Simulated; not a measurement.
Isolated molecules relaxed with PBE0-D4/def2-TZVP; ΔE leaves out vibrations. CBS: MP2 limit from def2 TZ/QZ plus the TZ coupled-cluster correction, frozen cores. Functionals use def2-TZVPP. HSE06 is defined as in plane-wave codes. For Ge outer-core shells are correlated without core-valence functions, which leaves a few kJ/mol of doubt a bond. Scalar relativity is left out up to krypton. Each species was taken in one conformer, which may not be the lowest.

Reaction (germylene formation by 1,1-elimination): `[CH3][GeH2][CH2]O` → `[GeH2]` + `CCO`

| level | ΔE (kJ/mol) | difference from CCSD(T)/CBS |
| --- | --- | --- |
| r2SCAN-D4 | 171.8 | 10.3 |
| B97M-V | 156.8 | -4.7 |
| PBE0-D4 | 164.0 | 2.5 |
| r2SCAN0-D4 | 171.3 | 9.8 |
| HSE06-D4 | 163.8 | 2.3 |
| PBE-QIDH | 175.7 | 14.2 |
| PBE | 149.8 | -11.7 |
| BLYP | 117.2 | -44.3 |
| r2SCANh | 169.1 | 7.6 |
| HSE06 | 156.9 | -4.6 |
| RPA@PBE/def2-TZVPP | 151.5 | -10.0 |
| CCSD/def2-SVP | 133.4 | -28.1 |
| HF/def2-TZVPP | 118.6 | -42.9 |
| SCS-MP2/def2-TZVPP | 166.6 | 5.1 |
| HF/def2-QZVPP | 116.7 | -44.8 |
| MP2/CBS(def2) | 180.0 | 18.5 |
| CCSD(T)/CBS | 161.5 | 0 |

Problem. What do rigid-rotor, harmonic-oscillator terms from PBE0-D4/def2-TZVP frequencies (298.15 K, 1 bar) make of the CCSD(T)/CBS value? (Best estimate.)

Solution. Computed: ΔZPE = -8.0 kJ/mol, ΔH = +156.1 kJ/mol, ΔS = 143 J/(mol·K), ΔG = +113.5 kJ/mol.

Largest T1 diagnostic among the species: 0.012.

Leaving LDA and LC-ωPBE aside and taking each functional with its dispersion term where it has one, the values, not all of them listed here, spread over 42.1 kJ/mol, from BLYP-D4 to PBE-QIDH. LDA lies +38.8 kJ/mol from PBE without D4. In def2-TZVPP, CCSD(T) changes the Hartree–Fock value by +47.5 kJ/mol (the triples alone add +6.7 kJ/mol) and MP2 changes it by +66.0 kJ/mol. From BLYP to BHLYP (50 % exact exchange), in def2-TZVPP and without D4, ΔE moves by +19.4 kJ/mol.

CCSD(T)/CBS has its own doubt, a few kJ/mol and more with outer-core shells, so smaller differences from it don't rank the levels.

Wall times of runs on species here (3 to 12 atoms): BLYP-D4/def2-TZVPP single point (3 runs), 0.45 to 1.6 s each on 2 to 4 threads; LC-wPBE/def2-TZVPP single point, 2.1 s on 4 threads; r2SCAN-D4/def2-TZVPP single point (3 runs), 1.2 to 3.9 s each on 2 to 4 threads; CCSD(T)/def2-QZVPP single point, 6.5 s on 2 threads; MP2/def2-QZVPP single point (2 runs), 15 to 23 s each on 2 to 4 threads; PBE0-D4/def2-TZVP vibrational analysis (3 runs), 3 s to 2.2 min each on 2 to 4 threads. The processor was Arm Neoverse V2 (where recorded). Some hosts were shared, and the program was a development build.
